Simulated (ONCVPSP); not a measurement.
**Pseudopotential generation for H: ONCV, PBEsol, scalar-relativistic.**

The input file (ONCVPSP 4.0.1):

```
# ATOM AND REFERENCE CONFIGURATION
# atsym  z   nc   nv     iexc    psfile
  H 1.00    0    1  -116133      upf
#
#   n    l    f
    1    0    1.00
#
# PSEUDOPOTENTIAL AND OPTIMIZATION
# lmax
    1
#
#   l,   rc,      ep,       ncon, nbas, qcut
    0    1.55    0.00    5    9    6.10
    1    1.65    0.27    4    8    5.10
#
# LOCAL POTENTIAL
# lloc, lpopt,  rc(5),   dvloc0
    4    3    1.40    0.00
#
# VANDERBILT-KLEINMAN-BYLANDER PROJECTORs
# l, nproj, debl
    0    3    1.40
    1    1    1.40
#
# MODEL CORE CHARGE
# icmod, fcfact, rcfact
    0    0.00    0.00
#
# LOG DERIVATIVE ANALYSIS
# epsh1, epsh2, depsh
   -2.00    5.00    0.02
#
# OUTPUT GRID
# rlmax, drl
    6.00    0.01
#
# TEST CONFIGURATIONS
# ncnf
    1
# nvcnf
#   n    l    f
    1
    1    0    0.50
#
```

Command:

```bash
oncvpsp.x < H.dat > H.out
```

The program printed (shortened: citation, most of the input echo, consistency checks and plot data are left out):

```
ONCVPSP  (Optimized Norm-Conservinng Vanderbilt PSeudopotential)
scalar-relativistic version 4.0.1

#   n    l    f        energy (Ha)
    1    0    1.00    -2.3269623E-01

Reference configufation results
  iterations    20
  all-electron total energy (Ha)   -4.49898245D-01

Begin loop to  construct optimized pseudo wave functions
and semi-local pseudopoentials for all angular momenta

   Wellstate for l =  0  n =  3
     eigenvalue =   1.1673
     asymptotic potential =   1.6673
     half-point radius =  4.6120

   Wellstate for l =  0  n =  3
     eigenvalue =   2.5673
     asymptotic potential =   3.0673
     half-point radius =  2.9721

Calculating optimized projector #   1

 for l=   0

    Fraction of norm inside rc  0.543792
    Optimizing pswf for qcut=   6.10 a_B^-1,  ecut=  18.60 Ha
    Residual kinetic energy error=  2.52D-05 Ha

    Energy error per electron        Cutoff
         Ha          eV             Ha
         0.01000     0.27211        6.43
         0.00100     0.02721       11.56
         0.00010     0.00272       15.90
         0.00001     0.00027       30.74

Calculating optimized projector #   2

 for l=   0

    Fraction of norm inside rc  0.107181
    Optimizing pswf for qcut=   6.10 a_B^-1,  ecut=  18.60 Ha
    Residual kinetic energy error=  5.70D-05 Ha

    Energy error per electron        Cutoff
         Ha          eV             Ha
         0.01000     0.27211        7.02
         0.00100     0.02721       12.66
         0.00010     0.00272       17.44
         0.00001     0.00027       32.59

Calculating optimized projector #   3

 for l=   0

    Fraction of norm inside rc  0.167661
    Optimizing pswf for qcut=   6.10 a_B^-1,  ecut=  18.60 Ha
    Residual kinetic energy error=  3.04D-04 Ha

    Energy error per electron        Cutoff
         Ha          eV             Ha
         0.01000     0.27211       10.04
         0.00100     0.02721       16.24
         0.00010     0.00272       20.56
         0.00001     0.00027       38.68

   Wellstate for l =  1  n =  2
     eigenvalue =   0.2700
     asymptotic potential =   0.7700
     half-point radius =  4.3332

Calculating optimized projector #   1

 for l=   1

    Fraction of norm inside rc  0.114816
    Optimizing pswf for qcut=   5.10 a_B^-1,  ecut=  13.03 Ha
    Residual kinetic energy error=  2.57D-06 Ha

    Energy error per electron        Cutoff
         Ha          eV             Ha
         0.01000     0.27211        1.46
         0.00100     0.02721        3.58
         0.00010     0.00272        7.19
         0.00001     0.00027       10.85

Construct Vanderbilt / Kleinmman-Bylander projectors

B matrix Hermiticity error, ll=   0
   1   2   -1.9921E-05
   1   3   -3.3266E-05
   2   3   -2.3923E-05

  Orthonormal projector coefficients -5.7562E+00 -1.6147E+00 -4.1552E-01

Pseudoatom total energy   -0.449074

Diagnostic tests using Vanderbilt-Kleinman-Bylander pseudopotentials
  1 or more projectors used as specified by nproj input data

   l    rcore       rmatch      e in        delta e   norm test  slope test

   0   1.5519534   1.5990740  -0.2326962  -0.0000012   1.0000123   1.0000158
   0   1.5519534   1.5990740   1.1673038   0.0000013   1.0000530   1.0000530
   0   1.5519534   1.5990740   2.5673038   0.0000203   1.0000899   1.0000899

   1   1.6575111   1.7078368   0.2700000   0.0000018   1.0000004   1.0000004

 Testing for bound ghosts
   n   l    E NL Schr. Eq   E Basis Diag.   E Cutoff

   1   0       -0.232697       -0.221785    185.27

 Testing for highly-localized positive-energy ghosts
       l    <radius>/rc     E Basis Diag.   E Cutoff

Test configuration 0

   n   l     f        eae           eps        diff
   1   0  1.0000   -0.23269623   -0.23269745   -1.22D-06

    Total energies and differences
      AE_ref= -4.49898245D-01  AE_tst= -4.49898245D-01  dif=  0.00D+00
      PS_ref= -4.49073866D-01  PS_tst= -4.49073866D-01  dif=  1.11D-16
      PSP excitation error= -1.11D-16

Test configuration 1

   n   l     f        eae           eps        diff
   1   0  0.5000   -0.45654404   -0.45586332    6.81D-04

    Total energies and differences
      AE_ref= -4.49898245D-01  AE_tst= -2.78739186D-01  dif=  1.71D-01
      PS_ref= -4.49073866D-01  PS_tst= -2.78047940D-01  dif=  1.71D-01
      PSP excitation error=  1.33D-04
```

The run took about 1.6 s on one core of a shared server CPU.
